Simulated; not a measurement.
Consider the redistribution: `O=CC[SiH3]` + `BSC(O)O` → `O=CC[SiH2]O` + `BSCO`.

Computed with an electronic-structure code on PBE0-D4/def2-TZVP structures; ΔE is electronic, products minus reactants. CBS: MP2 limit from def2 TZ/QZ plus the TZ coupled-cluster correction, frozen cores. DFT in def2-TZVPP. B3LYP here is the variant with VWN-RPA as its local correlation; programs differ in this. One conformer a species, not always the lowest.

`O=CC[SiH3]`:

Z-matrix (Å, degrees):
```
C
C 1 1.497
Si 1 1.889 2 112.7
H 1 1.097 2 108.4 3 -123.5
H 1 1.097 2 108.4 3 123.5
O 2 1.202 1 123.9 3 0.0
H 2 1.111 1 116.0 3 -180.0
H 3 1.483 1 110.6 2 -61.3
H 3 1.483 1 110.6 2 61.3
H 3 1.488 1 107.7 2 180.0
```

`BSC(O)O`:

Cartesian coordinates in Å:
```
B -1.633 1.182 0.024
S -0.363 0.524 1.037
C 0.727 -0.388 -0.183
O 0.763 -1.735 0.148
O 2.005 0.091 -0.186
H -1.630 0.986 -1.154
H -2.483 1.817 0.566
H 0.294 -0.193 -1.168
H -0.133 -2.044 0.313
H 2.452 -0.240 0.602
```

`O=CC[SiH2]O`:

Z-matrix (Å, degrees):
```
C
C 1 1.483
Si 1 1.900 2 107.5
H 1 1.094 2 109.7 3 113.5
H 1 1.091 2 112.5 3 -123.6
O 2 1.209 1 123.5 3 -66.2
H 2 1.109 1 116.6 3 110.8
O 3 1.637 1 107.4 2 55.9
H 3 1.482 1 109.8 2 174.5
H 3 1.488 1 108.7 2 -65.9
H 8 0.965 3 114.0 1 -27.4
```

`BSCO`:

Cartesian coordinates in Å:
```
B -1.726 -0.150 -0.239
S -0.412 -1.125 0.396
C 0.984 0.059 0.524
O 1.929 -0.105 -0.480
H -1.568 1.015 -0.455
H -2.762 -0.704 -0.437
H 1.486 -0.148 1.469
H 0.548 1.062 0.549
H 1.519 0.096 -1.327
```

Problem. Is it downhill or uphill in electronic energy at CCSD(T)/CBS, and by how much? (Estimate.)

Solution. Computed: Downhill: ΔE = -1.63 eV.

Problem. What do these levels give: PBE-D4, r2SCAN-D4, B3LYP-D4, HF/def2-TZVPP, HF/def2-QZVPP, CCSD/CBS(def2)? (Best estimate.)

Solution. The program gave: PBE-D4 -1.47, r2SCAN-D4 -1.57, B3LYP-D4 -1.58, HF/def2-TZVPP -1.61, HF/def2-QZVPP -1.63, CCSD/CBS(def2) -1.64 eV.

Largest T1 diagnostic among the species: 0.014.

From PBE to PBE0 (25 % exact exchange), in def2-TZVPP and without D4, ΔE moves by −0.05 eV.

Wall times of runs on species here (9 to 11 atoms): PBE-D4/def2-TZVPP single point (4 runs), 2.1 to 3.6 s each on 2 to 4 threads; PBE0-D4/def2-TZVPP single point (4 runs), 2.4 to 3.8 s each on 2 to 4 threads; r2SCAN-D4/def2-TZVPP single point (4 runs), 4.1 to 7 s each on 2 to 4 threads; MP2/def2-QZVPP single point (4 runs), 18 to 32 s each on 2 to 4 threads; CCSD(T)/def2-TZVPP single point (4 runs), 71 s to 2.2 min each on 2 to 4 threads; PBE0-D4/def2-TZVP vibrational analysis (2 runs), 2 to 2.8 min each on 2 threads. They ran on Arm Neoverse V1 or Arm Neoverse V2. The hosts were shared, so the times are rough. The program was a development build.
